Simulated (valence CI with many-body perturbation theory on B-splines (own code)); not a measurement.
## Valence orbitals of Rg XCI

Level of theory: valence CI with perturbative core correlation (CI+MBPT): three valence electrons over a frozen Dirac-Fock core [Ar], radial functions for each j: 9 s, 9 p, 10 d, 8 f, 5 g, 3 h, 1 i, with the one-electron correlation potential Σ1, the two-electron term Σ2, the three-electron term Σ3, Breit, model QED; selected CI, second order for the rest (own B-spline code, finite nucleus).

No measured spectrum was set against this ion. As an estimate, large intervals hold to a few tenths of a per cent, small ones and those within an open d or f shell to about a per cent. The list stops below the first excitations out of the core. Only levels of the ground parity were solved; by the run's estimate the other parity begins above the list, which can be wrong where configurations are misplaced. The start configuration was taken from a lighter ion of the sequence.

These are the spectroscopic orbitals of the CI (the correlating ones are not listed), shaped by the core and the other valence electrons. h is the expectation value of the core's Dirac-Fock operator, without the valence repulsion; Σ1 is computed up to l = 3 at one energy for each symmetry, that of its lowest orbital but kept below the first core excitation, so for empty shells it is not the orbital's own correlation shift; Breit and QED include the response of the core.

| Orbital | h (hartree) | Σ1 (cm⁻¹) | Breit (cm⁻¹) | QED (cm⁻¹) | ⟨r⟩ (bohr) |
| --- | --- | --- | --- | --- | --- |
| 4s1/2 | -345.91 | -11097 | 93970 | 70660 | 0.2032 |
| 5s1/2 | -210.84 | -4090 | 43474 | 34041 | 0.3340 |
| 6s1/2 | -141.73 | -2024 | 23267 | 18829 | 0.4980 |
| 4p1/2 | -339.84 | -13231 | 148927 | 17310 | 0.1964 |
| 5p1/2 | -207.86 | -4888 | 70535 | 8390 | 0.3284 |
| 6p1/2 | -140.06 | -2447 | 37276 | 4657 | 0.4937 |
| 4p3/2 | -300.06 | -10015 | 60222 | 17183 | 0.2247 |
| 5p3/2 | -188.41 | -3994 | 29989 | 8680 | 0.3639 |
| 6p3/2 | -129.15 | -2055 | 20313 | 4946 | 0.5366 |
| 3d3/2 | -534.19 | -25521 | 148077 | -5404 | 0.09860 |
| 4d3/2 | -292.43 | -13073 | 57998 | -833 | 0.2082 |
| 5d3/2 | -184.71 | -5201 | 28898 | -213 | 0.3498 |
| 3d5/2 | -515.43 | -17518 | 79930 | 2973 | 0.1042 |
| 4d5/2 | -284.88 | -11058 | 31973 | 2186 | 0.2150 |
| 5d5/2 | -180.89 | -4254 | 15927 | 1271 | 0.3582 |
| 4f5/2 | -278.64 | -30832 | 12457 | -2286 | 0.1870 |
| 5f5/2 | -177.99 | -11643 | 5544 | -1076 | 0.3319 |
| 4f7/2 | -275.67 | -19815 | 3659 | -477 | 0.1904 |
| 5f7/2 | -176.42 | -7650 | 1954 | -157 | 0.3358 |
| 5g7/2 | -174.8 |  | 1241 | -412 | 0.2962 |
| 5g9/2 | -173.98 |  | 160 | 70.2 | 0.2985 |

Among the shells of the start configuration 3d3, Σ1 is largest in size for 3d3/2, where it is 0.022 % of h.

Lowest root of each symmetry, sizes in configuration state functions:

| J | Parity | Roots | Reference | Variational | Second order | Change by selected CI (cm⁻¹) | Change by second order (cm⁻¹) |
| --- | --- | --- | --- | --- | --- | --- | --- |
| 3/2 | even | 2 | 71 | 4995 | 2567 | -9364 | -1 |

Time and hardware: the run behind this took 15 s on one thread of Arm Neoverse V2. The host was shared with other jobs.
